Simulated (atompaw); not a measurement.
**Reading a pseudo-wave (radium (Ra))**

Columns: radius, all-electron u(r) and pseudo u(r) of the 7p shell (level -0.98 eV) of radium in the configuration [Xe] 4f14 5d10 6s2 6p6 6d1 7s1 7p0; PBE, scalar-relativistic, PAW (atompaw) scheme, atompaw 4.2.0.5.

```json
{"r (bohr)": "0.115", "all-electron": "0.0466", "pseudo": "-0.0003"}
{"r (bohr)": "0.231", "all-electron": "-0.0475", "pseudo": "-0.0014"}
{"r (bohr)": "0.346", "all-electron": "-0.0481", "pseudo": "-0.0031"}
{"r (bohr)": "0.462", "all-electron": "0.0316", "pseudo": "-0.0056"}
{"r (bohr)": "0.577", "all-electron": "0.0888", "pseudo": "-0.0086"}
{"r (bohr)": "0.692", "all-electron": "0.0971", "pseudo": "-0.0123"}
{"r (bohr)": "0.808", "all-electron": "0.0669", "pseudo": "-0.0166"}
{"r (bohr)": "0.923", "all-electron": "0.0175", "pseudo": "-0.0214"}
{"r (bohr)": "1.038", "all-electron": "-0.0360", "pseudo": "-0.0266"}
{"r (bohr)": "1.154", "all-electron": "-0.0846", "pseudo": "-0.0321"}
{"r (bohr)": "1.269", "all-electron": "-0.1229", "pseudo": "-0.0377"}
{"r (bohr)": "1.385", "all-electron": "-0.1499", "pseudo": "-0.0432"}
{"r (bohr)": "1.500", "all-electron": "-0.1653", "pseudo": "-0.0483"}
{"r (bohr)": "1.615", "all-electron": "-0.1705", "pseudo": "-0.0525"}
{"r (bohr)": "1.731", "all-electron": "-0.1668", "pseudo": "-0.0556"}
{"r (bohr)": "1.846", "all-electron": "-0.1559", "pseudo": "-0.0570"}
{"r (bohr)": "1.962", "all-electron": "-0.1390", "pseudo": "-0.0561"}
{"r (bohr)": "2.077", "all-electron": "-0.1179", "pseudo": "-0.0524"}
{"r (bohr)": "2.192", "all-electron": "-0.0936", "pseudo": "-0.0453"}
{"r (bohr)": "2.308", "all-electron": "-0.0669", "pseudo": "-0.0343"}
{"r (bohr)": "2.423", "all-electron": "-0.0390", "pseudo": "-0.0192"}
{"r (bohr)": "2.538", "all-electron": "-0.0104", "pseudo": "-0.0002"}
{"r (bohr)": "2.654", "all-electron": "0.0187", "pseudo": "0.0228"}
{"r (bohr)": "2.769", "all-electron": "0.0472", "pseudo": "0.0483"}
{"r (bohr)": "2.885", "all-electron": "0.0754", "pseudo": "0.0755"}
{"r (bohr)": "3.000", "all-electron": "0.1025", "pseudo": "0.1025"}
```

(1) How many radial nodes do the two functions have?

(2) Is the pseudo-wave norm-conserving?

## Answers

(1) The all-electron 7p function has n − l − 1 = 5 (the table is too coarse to show those close to the nucleus); the pseudo-wave has 1, since 1 lower shell of the same l stays in the valence.

(2) No, it belongs to a PAW set: the norm inside the radius is not constrained, and the difference is carried by the augmentation charge.

Cost: the atompaw run behind this took 16 s on one thread (processor not recorded).
